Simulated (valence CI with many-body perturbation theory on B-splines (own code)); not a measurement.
## Md36+: one-electron terms

Method: configuration interaction combined with many-body perturbation theory (CI+MBPT): five valence electrons over a frozen Dirac-Fock core [Kr] 4d10 4f14, a basis of 11 s, 11 p, 10 d, 8 f, 5 g, 2 h functions for each j, with the one-electron correlation potential Σ1, the two-electron term Σ2, the three-electron term Σ3, Breit, model QED; selected CI, second order for the rest, scaled by the run's own slope (own B-spline code, finite nucleus).

The last digits are not significant, and no measured levels were compared; by estimate large intervals hold to a few tenths of a per cent, small ones and those within an open d or f shell to about a per cent. Among the levels kept, up to 260 cm⁻¹ of a level comes from second order outside the variational space, and about a tenth of that is noise between levels of different J, which matters for small intervals. The list stops below the first excitations out of the core.

These are the spectroscopic orbitals of the CI (the correlating ones are not listed), shaped by the core and the other valence electrons. h is the expectation value of the core's Dirac-Fock operator, without the valence repulsion; Σ1 is computed up to l = 3 at one energy for each symmetry, that of its lowest orbital but kept below the first core excitation, so for empty shells it is not the orbital's own correlation shift; Breit and QED include the response of the core.

| Orbital | h (hartree) | Σ1 (cm⁻¹) | Breit (cm⁻¹) | QED (cm⁻¹) | ⟨r⟩ (bohr) |
| --- | --- | --- | --- | --- | --- |
| 5s1/2 | -61.308 | -26350 | 13860 | 10802 | 0.5215 |
| 6s1/2 | -37.585 | -9013 | 6287 | 4950 | 0.8554 |
| 7s1/2 | -25.486 | -4321 | 3322 | 2669 | 1.272 |
| 8s1/2 | -18.437 | -2467 | 2006 | 1617 | 1.767 |
| 9s1/2 | -13.961 | -1556 | 1306 | 1055 | 2.343 |
| 10s1/2 | -10.94 | -1049 | 899 | 727 | 3.000 |
| 5p1/2 | -58.058 | -26515 | 21050 | 1705 | 0.5294 |
| 6p1/2 | -35.93 | -9113 | 9569 | 780 | 0.8758 |
| 7p1/2 | -24.538 | -4462 | 5112 | 430 | 1.301 |
| 8p1/2 | -17.844 | -2576 | 3123 | 263 | 1.806 |
| 9p1/2 | -13.566 | -1637 | 2050 | 173 | 2.392 |
| 10p1/2 | -10.664 | -1110 | 1419 | 120 | 3.059 |
| 5p3/2 | -52.922 | -19714 | 9569 | 1972 | 0.5846 |
| 6p3/2 | -33.442 | -7418 | 4552 | 944 | 0.9441 |
| 7p3/2 | -23.129 | -3781 | 2951 | 532 | 1.383 |
| 8p3/2 | -16.967 | -2232 | 1831 | 331 | 1.902 |
| 9p3/2 | -12.982 | -1439 | 1215 | 220 | 2.502 |
| 10p3/2 | -10.255 | -986 | 848 | 153 | 3.183 |
| 5d3/2 | -47.919 | -17549 | 7557 | -387 | 0.6022 |
| 6d3/2 | -30.841 | -7016 | 3700 | -184 | 0.9829 |
| 7d3/2 | -21.61 | -3731 | 2139 | -105 | 1.440 |
| 8d3/2 | -16.002 | -2256 | 1351 | -65.7 | 1.977 |
| 9d3/2 | -12.331 | -1478 | 909 | -43.9 | 2.596 |
| 5d5/2 | -46.977 | -16137 | 4933 | 17.0 | 0.6165 |
| 6d5/2 | -30.364 | -6570 | 2413 | 12.5 | 0.9997 |
| 7d5/2 | -21.332 | -3514 | 1431 | 8.6 | 1.460 |
| 8d5/2 | -15.825 | -2132 | 903 | 5.9 | 2.000 |
| 9d5/2 | -12.212 | -1400 | 606 | 4.2 | 2.622 |
| 5f5/2 | -40.878 | -13879 | 2382 | -388 | 0.6402 |
| 6f5/2 | -27.242 | -6085 | 1289 | -203 | 1.048 |
| 7f5/2 | -19.504 | -3360 | 773 | -121 | 1.533 |
| 8f5/2 | -14.66 | -2079 | 501 | -78.0 | 2.099 |
| 5f7/2 | -40.623 | -13328 | 1121 | -225 | 0.6456 |
| 6f7/2 | -27.107 | -5839 | 578 | -117 | 1.054 |
| 7f7/2 | -19.423 | -3219 | 344 | -69.7 | 1.540 |
| 8f7/2 | -14.607 | -1991 | 220 | -44.8 | 2.107 |
| 5g7/2 | -34.982 |  | 524 | -83.6 | 0.6538 |
| 6g7/2 | -24.304 |  | 297 | -62.3 | 1.085 |
| 7g7/2 | -17.791 |  | 171 | -42.4 | 1.595 |
| 5g9/2 | -34.949 |  | -30.8 | -42.5 | 0.6553 |
| 6g9/2 | -24.277 |  | -48.2 | -35.5 | 1.087 |
| 7g9/2 | -17.772 |  | -39.2 | -24.8 | 1.597 |
| 6h9/2 | -23.269 |  |  |  | 1.034 |
| 6h11/2 | -23.259 |  |  |  | 1.035 |

Among the shells of the start configuration 5s2 5p3, Σ1 is largest in size for 5p1/2, where it is 0.21 % of h.

Lowest root of each symmetry, sizes in configuration state functions:

```
  J  Parity  Roots  Reference  Variational  Second order  Change by selected CI (cm⁻¹)  Change by second order (cm⁻¹)
1/2    even      3         80        31993        750093                        -10534                            -46
3/2    even      4        130        31992       1417920                        -10997                            -83
5/2    even      4        140        31994       1879455                        -11500                           -192
7/2    even      2        112        31999       1712468                        -10013                           -256
1/2     odd      2         90        31607        550745                         -9667                            -22
3/2     odd      4        154        31994       1087925                         -8915                            -49
5/2     odd      2        171        31999       1560001                         -8498                            -73
```

Time and hardware: the run behind this needed 2.4 min on one thread of Arm Neoverse V1. The host was shared with other jobs, which can slow a run.
